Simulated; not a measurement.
Born–Oppenheimer molecular dynamics of FHISi (4 atoms, charge 1, multiplicity 1). It goes on from the last frame of an earlier run, with new velocities.

Theory: RKS PBE-D4/def2-SVP.

| Item | Value |
| --- | --- |
| ensemble | NVT, Nosé–Hoover chain |
| time step | 1 fs |
| steps asked | 100 |
| set temperature | 500 K |
| thermostat | time constant 20 fs, chain length 1 |
| seed | 920771 |

Frames 2 fs apart, positions in Å, forces in eV/Å.

Velocities at 60.0 fs (Å/ps):

```
F -4.96 0.53 0.42
Si -4.41 2.33 -1.25
I 1.72 -0.45 0.13
H -0.20 -18.33 11.22
```

```xyz
4
Properties=species:S:1:pos:R:3:forces:R:3 time_fs=60.0 energy_less_start_eV=-0.036 T=418
F -1.316 -0.419 0.815 1.03 0.29 -0.95
Si -0.121 0.108 -0.178 -1.08 -0.04 1.30
I 2.031 -0.687 0.334 -0.39 0.17 -0.32
H -0.695 1.246 -1.004 0.44 -0.42 -0.03
4
Properties=species:S:1:pos:R:3:forces:R:3 time_fs=62.0 energy_less_start_eV=-0.030 T=392
F -1.325 -0.417 0.815 1.07 0.31 -0.98
Si -0.130 0.113 -0.179 -0.58 -0.83 1.89
I 2.034 -0.688 0.335 -0.60 0.25 -0.37
H -0.689 1.205 -0.985 0.11 0.27 -0.54
4
Properties=species:S:1:pos:R:3:forces:R:3 time_fs=64.0 energy_less_start_eV=-0.008 T=316
F -1.331 -0.415 0.813 0.99 0.29 -0.91
Si -0.141 0.116 -0.178 -0.05 -1.40 2.23
I 2.038 -0.688 0.335 -0.78 0.32 -0.40
H -0.678 1.173 -0.986 -0.16 0.79 -0.93
4
Properties=species:S:1:pos:R:3:forces:R:3 time_fs=66.0 energy_less_start_eV=-0.037 T=428
F -1.336 -0.413 0.809 0.79 0.24 -0.75
Si -0.151 0.118 -0.174 0.22 -1.18 1.89
I 2.041 -0.689 0.335 -0.93 0.37 -0.41
H -0.672 1.169 -1.021 -0.09 0.57 -0.74
4
Properties=species:S:1:pos:R:3:forces:R:3 time_fs=68.0 energy_less_start_eV=-0.073 T=570
F -1.339 -0.410 0.804 0.47 0.15 -0.49
Si -0.161 0.118 -0.168 0.37 -0.43 1.00
I 2.043 -0.690 0.335 -1.03 0.41 -0.40
H -0.669 1.186 -1.083 0.19 -0.12 -0.11
4
Properties=species:S:1:pos:R:3:forces:R:3 time_fs=70.0 energy_less_start_eV=-0.057 T=520
F -1.341 -0.406 0.797 0.07 0.02 -0.18
Si -0.171 0.117 -0.160 0.69 0.22 0.10
I 2.046 -0.690 0.334 -1.12 0.43 -0.38
H -0.659 1.199 -1.150 0.36 -0.67 0.46
4
Properties=species:S:1:pos:R:3:forces:R:3 time_fs=72.0 energy_less_start_eV=-0.032 T=432
F -1.344 -0.403 0.790 -0.36 -0.13 0.16
Si -0.180 0.117 -0.151 1.20 0.51 -0.53
I 2.048 -0.690 0.334 -1.20 0.45 -0.35
H -0.635 1.187 -1.201 0.36 -0.83 0.72
4
Properties=species:S:1:pos:R:3:forces:R:3 time_fs=74.0 energy_less_start_eV=-0.039 T=463
F -1.347 -0.400 0.783 -0.75 -0.26 0.46
Si -0.187 0.117 -0.144 1.82 0.41 -0.74
I 2.050 -0.691 0.333 -1.28 0.48 -0.33
H -0.598 1.144 -1.226 0.20 -0.63 0.62
4
Properties=species:S:1:pos:R:3:forces:R:3 time_fs=76.0 energy_less_start_eV=-0.050 T=509
F -1.351 -0.397 0.778 -1.01 -0.34 0.65
Si -0.192 0.118 -0.137 2.42 -0.08 -0.46
I 2.051 -0.691 0.333 -1.34 0.50 -0.30
H -0.552 1.077 -1.228 -0.07 -0.09 0.12
4
Properties=species:S:1:pos:R:3:forces:R:3 time_fs=78.0 energy_less_start_eV=-0.020 T=407
F -1.357 -0.395 0.773 -1.10 -0.34 0.71
Si -0.194 0.119 -0.131 2.83 -0.74 0.16
I 2.052 -0.691 0.332 -1.37 0.51 -0.27
H -0.510 1.006 -1.226 -0.36 0.56 -0.60
4
Properties=species:S:1:pos:R:3:forces:R:3 time_fs=80.0 energy_less_start_eV=-0.004 T=354
F -1.366 -0.394 0.770 -1.02 -0.27 0.65
Si -0.191 0.118 -0.124 2.83 -1.01 0.44
I 2.052 -0.690 0.331 -1.35 0.50 -0.22
H -0.480 0.956 -1.246 -0.46 0.78 -0.87
4
Properties=species:S:1:pos:R:3:forces:R:3 time_fs=82.0 energy_less_start_eV=-0.043 T=511
F -1.377 -0.393 0.768 -0.77 -0.15 0.49
Si -0.185 0.117 -0.117 2.37 -0.69 -0.03
I 2.053 -0.690 0.330 -1.27 0.48 -0.16
H -0.467 0.933 -1.298 -0.33 0.37 -0.30
```

Of the whole run (100 fs, mean temperature of the second half 509 K): The conserved energy stayed within 0.33 meV per atom of its start (net change 0.011 meV per atom), so the integration is sound. A run of 0.1 ps of so small a system gives no equilibrium averages. Limits of this set-up: the dipole of an ion depends on the origin.

The run took 92 s on 1 CPU thread of a shared host.
